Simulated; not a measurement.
The numbers below are computed, except where a source is named.
Po, configuration [Hg] 6p3 7p1 (not the ground configuration). Level of theory: Dirac Kohn-Sham, LDA (Slater exchange, Perdew-Wang correlation), spin-unpolarised, spherical densities, point nucleus; open shells are shared between the two j in proportion to 2j + 1 (a radial shooting solver on a logarithmic mesh with Libxc functionals).

Normalised radial functions P(r) = r R(r) (large component), r in bohr:

r	5d5/2	7p3/2	6d3/2
0.003305	0.0002	0.0015	0.0001
0.00391	0.0004	0.0020	0.0001
0.004625	0.0006	0.0026	0.0002
0.005515	0.0010	0.0035	0.0002
0.006524	0.0016	0.0046	0.0004
0.007718	0.0026	0.0060	0.0005
0.009203	0.0042	0.0079	0.0008
0.01089	0.0065	0.0101	0.0012
0.01298	0.0103	0.0129	0.0018
0.01536	0.0158	0.0159	0.0027
0.01817	0.0240	0.0192	0.0040
0.02166	0.0367	0.0228	0.0060
0.02562	0.0540	0.0258	0.0086
0.03031	0.0779	0.0279	0.0121
0.03614	0.1116	0.0284	0.0169
0.04276	0.1529	0.0262	0.0228
0.05058	0.2027	0.0207	0.0296
0.06031	0.2606	0.0109	0.0374
0.07135	0.3146	-0.0020	0.0443
0.08508	0.3574	-0.0174	0.0493
0.1006	0.3691	-0.0308	0.0496
0.119	0.3347	-0.0389	0.0434
0.142	0.2346	-0.0371	0.0281
0.1679	0.0756	-0.0232	0.0052
0.1986	-0.1280	0.0010	-0.0229
0.2369	-0.3453	0.0303	-0.0514
0.2802	-0.4971	0.0516	-0.0693
0.3341	-0.5344	0.0555	-0.0700
0.3953	-0.4182	0.0364	-0.0494
0.4676	-0.1599	-0.0015	-0.0101
0.5575	0.2089	-0.0476	0.0418
0.6595	0.5721	-0.0803	0.0884
0.7802	0.8616	-0.0870	0.1188
0.9303	1.0220	-0.0599	0.1227
1.101	1.0230	-0.0067	0.0968
1.302	0.9022	0.0587	0.0452
1.552	0.7008	0.1209	-0.0282
1.836	0.4927	0.1574	-0.1073
2.19	0.3024	0.1597	-0.1901
2.59	0.1679	0.1234	-0.2611
3.064	0.0815	0.0529	-0.3181
3.654	0.0324	-0.0465	-0.3582
4.322	0.0112	-0.1507	-0.3764
5.113	0.0031	-0.2489	-0.3776
6.097	0.0006	-0.3308	-0.3638
7.212	0.0001	-0.3756	-0.3361
8.532	0.0000	-0.3764	-0.2921
10.17	0.0000	-0.3281	-0.2300
12.03	0.0000	-0.2482	-0.1632
14.35	0.0000	-0.1557	-0.0984
16.98	0.0000	-0.0829	-0.0515
20.08	0.0000	-0.0363	-0.0226
23.95	0.0000	-0.0122	-0.0078
28.33	0.0000	-0.0034	-0.0023

5d5/2: eigenvalue -36.812 eV, 2 radial nodes at r = 0.179, 0.506 bohr, <r> = 1.19 bohr, 90 % of the charge inside 1.78 bohr. 7p3/2: eigenvalue -1.166 eV, 5 radial nodes at r = 0.0697, 0.197, 0.465, 1.12, 3.38 bohr, <r> = 8.88 bohr, 90 % of the charge inside 12.9 bohr. 6d3/2 (empty): eigenvalue -1.029 eV, 3 radial nodes at r = 0.174, 0.485, 1.46 bohr, <r> = 6.69 bohr, 90 % of the charge inside 10.8 bohr.

Time and hardware: the calculation behind this took 0.22 s of wall time on one thread of Arm Neoverse V2. The host was shared with other jobs.
